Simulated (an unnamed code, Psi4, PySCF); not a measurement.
C$_{4}$H$_{9}$NO, triplet, geometry from GFN2-xTB (a higher spin typed on purpose: for a closed-shell molecule this is an excited state) (in this run its highest filled SCF level lies above zero, so its values depend strongly on the basis, on diffuse functions most of all), atoms displaced at random by about 0.03 Å a coordinate. Base run: PySCF with R2SCAN/STO-3G, gradient.

Here is a job for PySCF.
```python
from pyscf import gto, scf, dft

mol = gto.Mole()
mol.atom = '''
    C    -1.63347393   -0.49395622   -0.66867216
    N    -0.70025361    0.22336650    0.16329014
    C    -0.93034320    0.35227386    1.51670863
    C     0.70026675   -0.20224654   -0.26641916
    C     1.84593242    0.45944017    0.50483251
    O     0.94368258   -0.44860759   -1.50294354
    H    -2.59980615    0.01398577   -0.54813869
    H    -1.29378770   -0.38975854   -1.72061311
    H    -1.66415023   -1.49029697   -0.40449774
    H    -0.26770655    1.11302183    1.99283275
    H    -0.86580326   -0.61190658    2.05161408
    H    -1.94694798    0.69228733    1.57139827
    H     2.78953325    0.19193541   -0.01953328
    H     1.65119644    1.53373950    0.45347419
    H     1.83342717    0.11722094    1.51358498
'''
mol.basis = 'sto-3g'
mol.spin = 2
mol.verbose = 3
mol.build()

mf = dft.UKS(mol)
mf.xc = 'r2scan'
mf.kernel()
g = mf.nuc_grad_method()
grad = g.kernel()
```

Programs used: unnamed code, Psi4, PySCF; a row that names a program was run with it.

The coordinate followed is y of atom 1.

The base run was repeated with changes; each row names its change, and settings that it needs were set with it.

```csv
change,dE/dx (Eh/bohr),net force (Eh/bohr)
base,-0.056892,0.001739
finite difference step (bohr) = 1e-4; conv_tol = 1e-11,-0.056539,-
grids.level = 0; grid_response = on,-0.057055,0.000000
finite difference step (bohr) = 0.05; conv_tol = 1e-11,-0.057223,-
code = psi4,-0.056509,0.002426
conv_tol = 1e-6,-0.056881,0.001739
grids.level = 5; grid_response = off,-0.056552,0.000578
code = unnamed,-0.056560,0.000000
conv_tol = 1e-11,-0.056892,0.001739
density fitting = on,-0.056889,0.001739
density fitting = on; auxbasis_response = off,-0.057061,0.003674
finite difference step (bohr) = 0.01; conv_tol = 1e-11,-0.056567,-
```

The net force is zero for an exact gradient.

Open shells are given as the SCF converged; they aren't shown to be the lowest states, and a large step between rows can be another state.
